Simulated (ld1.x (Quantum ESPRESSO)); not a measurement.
uranium: what ld1.x (Quantum ESPRESSO) 7.5 does with a changed input

Command:

```bash
ld1.x < U.in > U.out
```

Input:

```
&input
   title='U', zed=92., rel=1, dft='sla', iswitch=3,
   config='[Rn] 5f3 6d1 7s2 7p0',
   nld=4, rlderiv=3.60, eminld=-6.0, emaxld=5.0, deld=0.02
 /
 &inputp
   pseudotype=1, tm=.true., lloc=1,
   nlcc=.true., new_core_ps=.true., rcore=1.40,
   file_pseudopw='U.pp', file_wfcaegen='ae.wfc', file_wfcncgen='nc.wfc'
 /
4
6S  1  0   2.00   0.00  1.40  1.40  0.0
6D  3  2   1.00   0.00  3.30  3.30  0.0
5F  4  3   3.00   0.00  1.90  1.90  0.0
6P  2  1   6.00   0.00  2.15  2.15  0.0
 &test
   configts(1)='5f3 6s2 6p6 6d1 7s2 7p0'
 /
```

This is an input that runs to its end, with one change: functional typed as sla. The unchanged file is no sound one. ld1.x takes every shell without a wave as core, so the model core holds the 7s electrons as well and exchange and correlation see them twice. This cancels in the reference configuration, but the file is broken for other ones, and its errors say nothing about a proper core correction.

How does the run end?

The program runs through. The occupied levels of the test differ from the all-electron ones by at most 0.00551 Ry (unchanged input: 0.00579 Ry). All-electron levels move: 5f -0.170 Ry (was -0.247), 6s -3.448 Ry (was -3.522), 6p -1.636 Ry (was -1.709), 6d -0.114 Ry (was -0.173).

```
       Setting wfc to zero for this iteration
       (This warning will only be printed once per wavefunction)

     Computing logarithmic derivative in   3.61279
     Computing the partial wave expansion
     R is outside the sphere for l=    0 j= 0.00
       no projector for channel:   1
     R is outside the sphere for l=    2 j= 0.00
     R is outside the sphere for l=    3 j= 0.00

     ---------------------- Testing the pseudopotential ----------------------

     U
     scalar relativistic calculation

     atomic number is 92.00   valence charge is 14.00
     dft =SLA   lsd =0 sic =0 latt =0  beta=0.20 tr2=1.0E-14
     mesh =1291 r(mesh) =  99.80432 xmin = -7.00 dx = 0.01250

     n l     nl             e AE (Ry)        e PS (Ry)    De AE-PS (Ry)
     4 3     5F   1( 3.00)       -0.16968       -0.16967       -0.00000
     1 0     6S   1( 2.00)       -3.44841       -3.44845        0.00004
     2 1     6P   1( 6.00)       -1.63578       -1.63579        0.00001
     3 2     6D   1( 1.00)       -0.11401       -0.11401        0.00000
     2 0     7S   1( 2.00)       -0.26213       -0.26764        0.00551  !
     3 1     7P   1( 0.00)       -0.04714       -0.04714        0.00000

     eps = 1.8E-15  iter = 12

     Etot =  -55910.686695 Ry,  -27955.343347 Ha, -760703.645462 eV
     Etotps =  -136.487501 Ry,     -68.243751 Ha,   -1857.007057 eV

     Ekin =      46.048055 Ry,      23.024028 Ha,     626.515707 eV
     Encl =    -196.791106 Ry,     -98.395553 Ha,   -2677.479391 eV
     Ehrt =      86.340946 Ry,      43.170473 Ha,    1174.728422 eV
     Ecxc =     -49.349993 Ry,     -24.674997 Ha,    -671.440861 eV
     (Ecc =     -34.468043 Ry,     -17.234022 Ha,    -468.961620 eV)
     Epseu=     -22.735404 Ry,     -11.367702 Ha,    -309.330934 eV

     ---------------------- End of pseudopotential test ----------------------
```

Cost: of two timed runs behind this, the shorter needed 2 s of wall time and the longer 9.8 s, on one thread (processor not recorded).
